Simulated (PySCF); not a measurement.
**Level sweep**

Compound: C2H4BP.
Cartesian coordinates in Å at the PBE0-D3(BJ)/def2-SVP level; atoms count from 1:
```xyz
8
C2H4BP angstrom
C      2.1435   -0.4314   -0.1899
C      1.0224    0.0487   -0.1438
B     -0.3719    0.6246   -0.0670
P     -1.8875   -0.4365   -0.3986
H      3.1344   -0.8476   -0.2316
H     -0.5362    1.8135    0.0677
H     -1.5741   -1.6635    0.2430
H     -2.8229    0.0898    0.5307
```

PySCF, dipoles from the SCF density, polarisabilities from static response with core orbitals frozen. Isolated species at its PBE0-D3(BJ)/def2-SVP geometry (one conformer only).

The anisotropy is √(½[(α1 − α2)² + (α2 − α3)² + (α3 − α1)²]).

```
              level  μ (D)  α (Å³)  anisotropy (Å³)
      LDA/def2-SVPD  0.924   10.76             7.88
      PBE/def2-SVPD  0.921   10.60             7.75
    B3LYP/def2-SVPD  0.922   10.30             7.16
     PBE0/def2-SVPD  0.960   10.20             7.08
BHandHLYP/def2-SVPD  0.986    9.90             6.49
CAM-B3LYP/def2-SVPD  0.956   10.06             6.68
  wB97X-D/def2-SVPD  0.999   10.08             6.60
  LC-wPBE/def2-SVPD  1.024    9.73             6.25
       HF/def2-SVPD  1.158    9.52             5.68
        PBE0/6-31G*  1.254    8.24             8.02
      PBE0/def2-SVP  1.086    8.55             7.73
       PBE0/6-31+G*  1.142    9.43             7.72
   PBE0/aug-cc-pVDZ  0.967   10.45             7.13
     PBE0/def2-TZVP  0.973    9.75             7.47
    PBE0/def2-TZVPD  0.949   10.46             7.09
   PBE0/aug-cc-pVTZ  0.958   10.52             7.10
```

The dipole runs from 0.92 D (PBE/def2-SVPD) to 1.25 D (PBE0/6-31G*). No reference polarisability is at hand; against PBE0 in the largest diffuse basis at hand (aug-cc-pVTZ) the other PBE0 rows deviate by 6-31G* -22%, def2-SVP -19%, 6-31+G* -10%, def2-SVPD -3%, aug-cc-pVDZ -1%, def2-TZVP -7%, def2-TZVPD 0%. In one basis (def2-SVPD) the functionals order the polarisability from HF (lowest) to LDA (highest), a spread of 13%. With PBE0 the polarisability is 8.85 Å³ without diffuse functions (mean of 6-31G*, def2-SVP and def2-TZVP) and 10.21 Å³ with them (mean of 6-31+G*, def2-SVPD, aug-cc-pVDZ, def2-TZVPD and aug-cc-pVTZ).

Run times: 16 timed runs behind this (inputs of 8 atoms) took 3.3 to 63 s of wall time each (median 27 s), on one thread of Arm Neoverse N1 or Arm Neoverse V2. For example: TDDFT PBE0/6-31G*, 3.3 s; TDDFT HF/def2-SVPD, 6.3 s; TDDFT PBE0/def2-TZVPD, 10 s; TDDFT LDA/def2-SVPD, 35 s; TDDFT PBE/def2-SVPD, 53 s; TDDFT CAM-B3LYP/def2-SVPD, 63 s. Each time covers all that its run computed. The hosts were shared with other jobs.
